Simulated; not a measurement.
A set of 12 reactions (hydrogenolysis), with CCSD(T)/CBS values in kJ/mol:

| reaction | ΔE |
| --- | --- |
| `C[SiH](C)C#N` + H₂ → `C[SiH2]C#N` + CH₄ | -18.3 |
| `[SiH3][O][Al]([O][SiH3])[O][SiH3]` + H₂ → SiH₄ + `[OH][Al]([O][SiH3])[O][SiH3]` | 87.6 |
| `N/C([SiH3])=C\O` + H₂ → `C=C(N)[SiH3]` + H₂O | -77.9 |
| `CO[Si](F)(C#N)OC` + H₂ → `CO[SiH](F)OC` + `C#N` | 23.3 |
| `BC(C)=C=C` + H₂ → `C=C=CC` + BH₃ | 22.6 |
| `S[SiH2][GeH3]` + H₂ → `[SiH3]S` + GeH₄ | -0.7 |
| `C[CH2][In]([F])[F]` + H₂ → `[CH3][In]([F])[F]` + CH₄ | -79.0 |
| `[CH3][GeH2][I]` + H₂ → `[GeH3][I]` + CH₄ | -26.7 |
| `C=C(C)CCC` + H₂ → `C=C(C)CC` + CH₄ | -66.6 |
| `CCCCNC` + H₂ → `CCNC` + `CC` | -60.2 |
| `F[SiH2][AlH][Cl]` + H₂ → `[SiH3][AlH][Cl]` + H–F | 90.1 |
| `IC1C=CC1` + H₂ → `C1=CCC1` + HI | -44.9 |

Isolated molecules relaxed with PBE0-D4/def2-TZVP; ΔE leaves out vibrations. CCSD(T)/CBS adds triple-zeta CCSD(T) − MP2 to the extrapolated MP2 energy (def2 sets, frozen cores). This one scheme is used for every species. Functionals use def2-TZVPP. Elements past krypton have def2 core potentials. For Ge, I, In outer-core shells are correlated without core-valence functions, which leaves a few kJ/mol of doubt a bond. Scalar relativity is left out up to krypton. One conformer a species, not always the lowest.

Question: Give the mean, mean absolute and largest difference (level minus CCSD(T)/CBS, kJ/mol) for: PBE0-D4, ωB97X-V, B2PLYP, r2SCAN, PBE0, MP2/def2-TZVPP, SCS-MP2/def2-TZVPP, CCSD/def2-TZVPP, CCSD(T)/def2-TZVPP, HF/def2-QZVPP, MP2/def2-QZVPP, SCS-MP2/def2-QZVPP, HF/CBS(def2), CCSD/CBS(def2). (An estimate is asked.)

Answer: The calculation gave: 
```json
{"level": "PBE0-D4", "mean": "-1.8", "mean absolute": "4.8", "largest": "9.2"}
{"level": "ωB97X-V", "mean": "-2.5", "mean absolute": "4.7", "largest": "-12.3"}
{"level": "B2PLYP", "mean": "-5.2", "mean absolute": "6.5", "largest": "-11.4"}
{"level": "r2SCAN", "mean": "0.2", "mean absolute": "4.9", "largest": "11.7"}
{"level": "PBE0", "mean": "-6.6", "mean absolute": "7.9", "largest": "-15.2"}
{"level": "MP2/def2-TZVPP", "mean": "3.4", "mean absolute": "3.6", "largest": "6.2"}
{"level": "SCS-MP2/def2-TZVPP", "mean": "-1.1", "mean absolute": "2.7", "largest": "-8.9"}
{"level": "CCSD/def2-TZVPP", "mean": "-6.3", "mean absolute": "6.3", "largest": "-15.4"}
{"level": "CCSD(T)/def2-TZVPP", "mean": "-2.0", "mean absolute": "2.7", "largest": "-7.1"}
{"level": "HF/def2-QZVPP", "mean": "-19.7", "mean absolute": "21.3", "largest": "-35.3"}
{"level": "MP2/def2-QZVPP", "mean": "4.6", "mean absolute": "4.6", "largest": "10.4"}
{"level": "SCS-MP2/def2-QZVPP", "mean": "-0.1", "mean absolute": "2.4", "largest": "-7.0"}
{"level": "HF/CBS(def2)", "mean": "-19.6", "mean absolute": "21.3", "largest": "-35.2"}
{"level": "CCSD/CBS(def2)", "mean": "-4.3", "mean absolute": "4.3", "largest": "-8.4"}
```

The largest T1 diagnostic in the set is 0.016, for `[CH3][In]([F])[F]` (customary mark 0.02).

CCSD(T)/CBS is a level of theory with its own doubt, and the functionals carry their triple-zeta basis error, so these figures describe this set and don't rank the functionals.

Wall times of runs on species here (2 to 19 atoms): PBE0-D4/def2-TZVPP single point (34 runs), 0.05 to 24 s each on 2 to 8 threads, plus one NVIDIA H100 GPU for 5 of the runs; CCSD(T)/def2-QZVPP single point (10 runs), 0.15 s to 4.8 min each on 2 threads; wB97X-V/def2-TZVPP single point (34 runs), 0.15 to 34 s each on 2 to 8 threads, plus one NVIDIA H100 GPU for 5 of the runs; MP2/def2-QZVPP single point (24 runs), 4.1 to 52 s each on 2 to 8 threads, plus one NVIDIA H100 GPU for 5 of the runs; CCSD(T)/def2-TZVPP single point (34 runs), 0.1 s to 15 min each on 2 to 8 threads, plus one NVIDIA H100 GPU for 6 of the runs; PBE0-D4/def2-TZVP vibrational analysis (27 runs), 0.15 s to 4.4 min each on 2 to 8 threads, plus one NVIDIA H100 GPU for one of the runs. They ran on various AMD EPYC, Arm Neoverse and Intel Xeon processors (where recorded). Some hosts and some GPUs were shared, so the times are rough. The program was a development build.
